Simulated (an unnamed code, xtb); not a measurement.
# CH4ClFMoO3: which of two structures lies lower

Structure a: a singlet given by its coordinates. Structure b: a singlet given by its coordinates. Both are isolated molecules in the gas phase, relaxed with PBE0-D4/def2-SVP.

a (Å):

```xyz
11

C     0.1957   -2.0381    0.5726
Cl    1.8027    0.4923   -0.5723
F    -1.9198    1.1655    0.8514
Mo   -0.5337    0.8388   -0.3290
O    -0.5107   -0.9383    0.0989
O    -1.1597    0.8367   -1.8530
O     0.0283    2.5952   -0.1003
H     1.2724   -1.8799    0.3841
H    -0.1447   -2.9414    0.0441
H     0.0301   -2.1569    1.6555
H     0.9345    2.9064    0.0099
```

Close contacts (Å): C1–O5 1.39, Cl2–Mo4 2.37, F3–Mo4 1.85, Mo4–O5 1.83, Mo4–O6 1.65, Mo4–O7 1.86, C1–H8 1.10, C1–H9 1.10, C1–H10 1.10, Mo4–H11 2.56, O7–H11 0.96.

b (Å):

```xyz
11

C     0.6620   -1.8995   -0.3097
Cl    1.4305    0.6416    1.7553
F     0.1519    2.7135    0.3170
Mo   -0.3631    0.9171    0.2978
O    -0.2290   -0.8741   -0.0161
O    -1.7940    1.0263    1.1122
O    -0.6027    1.2192   -1.5388
H     1.5146   -1.8303    0.3916
H     1.0365   -1.7982   -1.3416
H     0.1576   -2.8694   -0.1898
H    -0.6234    2.1401   -1.8342
```

Close contacts (Å): C1–O5 1.39, Cl2–Mo4 2.33, F3–Mo4 1.87, Mo4–O5 1.82, Mo4–O6 1.65, Mo4–O7 1.88, C1–H8 1.11, C1–H9 1.10, C1–H10 1.10, Mo4–H11 2.47, O7–H11 0.97.

Energies in hartree; the thermal terms are from GFN2-xTB frequencies at re-optimised GFN2-xTB minima (ideal gas, soft modes damped towards free rotors, one conformer each, 298.15 K, 1 atm) and include the zero-point energy:

```
                              a           b
E, CCSD(T)/def2-SVP  −892.392836  −892.394271
    E, MP2/def2-SVP  −892.373272  −892.374455
  E, MP2/def2-TZVPP  −893.488785  −893.489626
  zero-point energy     0.058295     0.058088
       H(298 K) − E     0.069736     0.069566
       G(298 K) − E     0.021466     0.021350
```

Problem. Correct the CCSD(T) difference for the basis set by the MP2 change, then work out ΔE, ΔE₀, ΔH and ΔG for a → b in kcal/mol (1 Eh = 627.51 kcal/mol) and the equilibrium ratio [b]/[a].

Solution. 1. Differences b − a: CCSD(T) −0.001435, MP2 in the small set −0.001183, MP2 in the large set −0.000841 Eh.
2. ΔE = −0.001435 + (−0.000841 − (−0.001183)) = −0.001093 Eh = −0.69 kcal/mol.
3. ΔE₀ = ΔE + ΔZPE = −0.001093 + (−0.000207) Eh = −0.82 kcal/mol.
4. ΔH = ΔE + (−0.000170) Eh = −0.79 kcal/mol.
5. ΔG = ΔE + (−0.000116) Eh = −0.76 kcal/mol, so ΔS = (ΔH − ΔG)/T = −0.5 J/(mol K).
6. kT = 0.9442 mEh, so K = [b]/[a] = exp(−ΔG/kT) = exp(+1.28) ≈ 3.6.

The two are too close for this level to say which is favoured. An error of 1 kcal/mol in ΔG would change K by a factor of 5.4. Large T1 diagnostics make the coupled-cluster value less sure. Mirror images and further conformers aren't counted.

Other levels gave ΔE = −0.1 (PBE0-D4/def2-SVP); −0.5 (HF/def2-SVP); −0.7 (MP2/def2-SVP); −0.9 (CCSD(T)/def2-SVP) kcal/mol. The correlated steps freeze 10 core orbitals. Atoms past krypton carry core potentials in the def2 sets, without spin–orbit terms. Programs: unnamed code, xtb 6.7.1.

Wall time of the runs with 11 atoms in the input: unnamed code (10 runs), 0.97 s to 1.8 min each. They ran on 2 threads of Arm Neoverse V1. The times give a sense of scale. The hosts were shared with other jobs. The unnamed code was a development build.
